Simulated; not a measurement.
Cost and result up the ladder for V(en)(acac)2 (C12H22N2O4V) (41 atoms). Charge 0, multiplicity 4. Geometry: PBE-D4/def2-SVP.

```xyz
41

V     0.078   -0.067   -0.018
N     0.778   -1.400   -1.631
C     2.165   -1.789   -1.317
C     2.279   -2.098    0.177
N     1.870   -0.913    0.954
H     0.152   -2.215   -1.694
H     0.719   -0.891   -2.522
H     2.529   -2.657   -1.912
H     2.810   -0.920   -1.563
H     1.575   -2.915    0.438
H     3.308   -2.451    0.414
H     2.609   -0.197    0.984
H     1.631   -1.158    1.923
O    -1.473    0.456   -1.137
C    -2.570   -0.211   -1.270
C    -3.586    0.398   -2.212
C    -2.869   -1.431   -0.611
C    -2.046   -2.084    0.338
C    -2.525   -3.354    1.007
O    -0.883   -1.660    0.714
H    -4.457   -0.260   -2.392
H    -3.951    1.362   -1.795
H    -3.101    0.642   -3.181
H    -3.843   -1.891   -0.829
H    -3.465   -3.742    0.568
H    -2.694   -3.167    2.091
H    -1.742   -4.140    0.943
O     1.302    1.294   -0.819
C     1.701    2.385   -0.250
C     2.678    3.219   -1.051
C     1.267    2.832    1.021
C     0.318    2.181    1.850
C    -0.094    2.820    3.158
O    -0.252    1.054    1.584
H     3.082    4.076   -0.478
H     3.521    2.587   -1.404
H     2.177    3.611   -1.963
H     1.674    3.787    1.382
H     0.497    3.722    3.403
H     0.000    2.083    3.983
H    -1.169    3.101    3.114
```

The program on 2 threads of AMD EPYC 7R13 on a shared host and a share (18 GiB) of an NVIDIA H100 80GB HBM3. Times are rough, and most runs start from the orbitals of an earlier one. No level here is sound enough to serve as a yardstick. Binding counts from free atoms at the same level (V quartet, N quartet, C triplet, H doublet, O triplet; other spins of the atoms weren't run), without zero-point energy or a counterpoise term.

The 6-31G sets use Cartesian d functions. B3LYP takes the VWN-RPA correlation. Correlated methods freeze 23 core orbitals; core or outer-core shells of V are correlated, in sets that lack core-valence functions. The rows differ in basis, and correlated rows in double-zeta sets carry the largest basis error. Single mean-field runs in def2-TZVP are fitted with def2-universal-jkfit.

Run but left out: HF/STO-3G (⟨S²⟩ 4.06, where a pure state has 3.75).

Correlated methods converge slowly with the basis, most of all in double-zeta sets.

| level | functions | wall time | binding energy per atom (eV) |
| --- | --- | --- | --- |
| HF/6-31G | 235 | 13 s | 2.97 |
| B3LYP-D4/6-31G | 235 | 17 s | 4.35 |
| MP2/def2-SVP | 393 | 18 s | 4.32 |
| PBE0-D4/def2-SVP | 393 | 19 s | 4.54 |
| ωB97X-V/def2-TZVP | 735 | 24 s | 4.44 |
